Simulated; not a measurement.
Input for the program:
Input:
```yaml
crystal:
  periodic: [false, false, false]
  atoms:
    - {symbol: C, position_ang: [0.01137253, 0.00043044, 0.89107543]}
    - {symbol: C, position_ang: [0.06264617, -0.66008582, -0.41729858]}
    - {symbol: C, position_ang: [0.04247067, 0.66144996, -0.41767946]}
    - {symbol: H, position_ang: [-0.79304238, -0.01164344, 1.60888743]}
    - {symbol: H, position_ang: [0.07098274, -1.56700412, -0.97228411]}
    - {symbol: H, position_ang: [0.02312338, 1.56788010, -0.97318762]}
basis:
  gaussian:
    orbitals: aug-cc-pVDZ
hamiltonian:
  xc: {name: PBE0-DH}
magnetization: {spin_polarized: true, initial_magnetization: 1}
```

Q: Predict the SCF-reference <S^2> from PBE0-DH/aug-cc-pVDZ run with an electronic-structure code.

A: 0.756

Q: Estimate the total energy that PBE0-DH/aug-cc-pVDZ returns for this input.

A: -115.814052 Ha

Q: What frozen-core MP2 correlation energy does PBE0-DH/aug-cc-pVDZ give, before the functional scales it by 1/8?

A: -0.4781 Eh

Q: Estimate the number of basis functions that PBE0-DH/aug-cc-pVDZ returns for this input.

A: 96
